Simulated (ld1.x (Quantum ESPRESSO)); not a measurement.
**Pseudopotential generation for polonium (Po): TM semilocal, PBE, scalar-relativistic.**

The input file (ld1.x (Quantum ESPRESSO) 7.5):

```
&input
   title='Po', zed=84., rel=1, dft='PBE', iswitch=3,
   config='[Xe] 4f14 5d10 6s2 6p3.75',
   nld=2, rlderiv=2.00, eminld=-3.0, emaxld=5.0, deld=0.02
 /
 &inputp
   pseudotype=1, tm=.true., lloc=0,
   nlcc=.false.,
   file_pseudopw='Po.pp', file_wfcaegen='ae.wfc', file_wfcncgen='nc.wfc'
 /
2
6P  2  1   3.75   0.00  1.85  1.85  0.0
6S  1  0   2.00   0.00  1.85  1.85  0.0
 &test
   configts(1)='6s2 6p3.75'
 /
```

Command:

```bash
ld1.x < Po.in > Po.out
```

Output (shortened: banner, matrices, multipoles, cross overlaps and the repeated all-electron block are left out):

```
Program LD1 v.7.5
     --------------------------- All-electron run ----------------------------

     Po
     scalar relativistic calculation

     atomic number is 84.00
     dft =PBE   lsd =0 sic =0 latt =0  beta=0.20 tr2=1.0E-14
     Exchange-correlation= PBE
                           (   1   4   3   4   0   0   0)
     mesh =1283 r(mesh) =  98.90732 a.u. xmin = -7.00 dx = 0.01250
     1 Ry =  13.60569312 eV, c = 137.03599908

     n l     nl                  e(Ry)          e(Ha)          e(eV)
     1 0     1S 1( 2.00)     -6856.8778     -3428.4389    -93292.5750
     2 0     2S 1( 2.00)     -1237.6427      -618.8213    -16838.9867
     2 1     2P 1( 6.00)     -1055.3815      -527.6907    -14359.1962
     3 0     3S 1( 2.00)      -300.4889      -150.2445     -4088.3601
     3 1     3P 1( 6.00)      -248.6197      -124.3099     -3382.6434
     4 0     4S 1( 2.00)       -70.0002       -35.0001      -952.4017
     4 1     4P 1( 6.00)       -53.0151       -26.5076      -721.3075
     3 2     3D 1(10.00)      -197.4285       -98.7143     -2686.1518
     5 0     5S 1( 2.00)       -12.7828        -6.3914      -173.9193
     5 1     5P 1( 6.00)        -7.9524        -3.9762      -108.1983
     4 2     4D 1(10.00)       -33.8787       -16.9394      -460.9438
     4 3     4F 1(14.00)       -12.8729        -6.4365      -175.1450
     5 2     5D 1(10.00)        -2.5897        -1.2948       -35.2341
     6 0     6S 1( 2.00)        -1.3835        -0.6918       -18.8241
     6 1     6P 1( 3.75)        -0.5412        -0.2706        -7.3635

     final scf error:  3.3E-15 reached in  26 iterations

     Etot =  -44385.320112 Ry,  -22192.660056 Ha, -603893.044606 eV

     Ekin =   50552.756782 Ry,   25276.378391 Ha,  687805.295300 eV
     Encl = -111097.456915 Ry,  -55548.728458 Ha,-1511557.905534 eV
     Eh   =   16964.859854 Ry,    8482.429927 Ha,  230818.677045 eV
     Exc  =    -805.479832 Ry,    -402.739916 Ha,  -10959.111417 eV

     normalization and overlap integrals

     s(1S/1S) =  1.000000  <r> =   0.0155  <r2> =    0.0003  r(max) =   0.0095
     s(2S/2S) =  1.000000  <r> =   0.0654  <r2> =    0.0051  r(max) =   0.0554
     s(2P/2P) =  1.000000  <r> =   0.0597  <r2> =    0.0044  r(max) =   0.0465
     s(3S/3S) =  1.000000  <r> =   0.1687  <r2> =    0.0326  r(max) =   0.1563
     s(3P/3P) =  1.000000  <r> =   0.1711  <r2> =    0.0340  r(max) =   0.1563
     s(4S/4S) =  1.000000  <r> =   0.3700  <r2> =    0.1544  r(max) =   0.3479
     s(4P/4P) =  1.000000  <r> =   0.3954  <r2> =    0.1775  r(max) =   0.3703
     s(3D/3D) =  1.000000  <r> =   0.1551  <r2> =    0.0281  r(max) =   0.1280
     s(5S/5S) =  1.000000  <r> =   0.8092  <r2> =    0.7329  r(max) =   0.7552
     s(5P/5P) =  1.000000  <r> =   0.9208  <r2> =    0.9545  r(max) =   0.8346
     s(4D/4D) =  1.000000  <r> =   0.4143  <r2> =    0.1979  r(max) =   0.3750
     s(4F/4F) =  1.000000  <r> =   0.4290  <r2> =    0.2190  r(max) =   0.3351
     s(5D/5D) =  1.000000  <r> =   1.1742  <r2> =    1.5893  r(max) =   0.9942
     s(6S/6S) =  1.000000  <r> =   2.0459  <r2> =    4.7239  r(max) =   1.7890
     s(6P/6P) =  1.000000  <r> =   2.7662  <r2> =    8.7896  r(max) =   2.2972

     ------------------------ End of All-electron run ------------------------

     --------------------- Generating NC pseudopotential ---------------------

      Generating local pot.: lloc=0, matching radius rcloc =   1.8500

      Wfc   6P  rcut= 1.857  Using Troullier-Martins method

     ------------------- End of pseudopotential generation -------------------

     Computing logarithmic derivative in   1.98964
     Computing logarithmic derivative in   1.98964
     Computing the partial wave expansion
       no projector for channel:   0
     R is outside the sphere for l=    1 j= 0.00

     ---------------------- Testing the pseudopotential ----------------------

     Po
     scalar relativistic calculation

     atomic number is 84.00   valence charge is  6.00
     dft =PBE   lsd =0 sic =0 latt =0  beta=0.20 tr2=1.0E-14
     mesh =1283 r(mesh) =  98.90732 xmin = -7.00 dx = 0.01250

     n l     nl             e AE (Ry)        e PS (Ry)    De AE-PS (Ry)
     1 0     6S   1( 2.00)       -1.38355       -1.38356        0.00001
     2 1     6P   1( 3.75)       -0.54121       -0.54120       -0.00000

     eps = 2.9E-15  iter = 21

     Etot =  -44385.320112 Ry,  -22192.660056 Ha, -603893.044606 eV
     Etotps =   -15.739201 Ry,      -7.869600 Ha,    -214.142734 eV

     Ekin =       4.844916 Ry,       2.422458 Ha,      65.918440 eV
     Encl =     -29.311151 Ry,     -14.655575 Ha,    -398.798525 eV
     Ehrt =      11.858418 Ry,       5.929209 Ha,     161.341998 eV
     Ecxc =      -3.131384 Ry,      -1.565692 Ha,     -42.604647 eV

     ---------------------- End of pseudopotential test ----------------------
```

Generation and configuration tests took about 1.8 s on one core of a shared server CPU.
